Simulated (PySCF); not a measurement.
## Finite-field polarisability of Si²⁺ (silicon, charge +2)

[Ne] 3s2, closed-shell 1S. Calculation: PySCF 2.14, in aug-cc-pwCVTZ (8s7p5d3f, 75 functions); no relativity, point nucleus. Frozen: [Ne]. Energy changes in a uniform field (μhartree):

| axis | F (au) | HF | MP2 | CCSD | CCSD(T) |
| --- | --- | --- | --- | --- | --- |
| x | 0.004 | -100.304 | -97.408 | -96.231 | -96.231 |
| x | 0.008 | -401.235 | -389.652 | -384.948 | -384.948 |

**Question.** Derive α along x at CCSD(T) from the two fields.

**Answer.** With ΔE = −αF²/2 − γF⁴/24, α = −(16 ΔE(F) − ΔE(2F))/(6F²) = 12.03 bohr³.

**Question.** And the mean polarisability at each level?

**Answer.** HF 12.54, MP2 12.18, CCSD 12.03, CCSD(T) 12.03 bohr³.
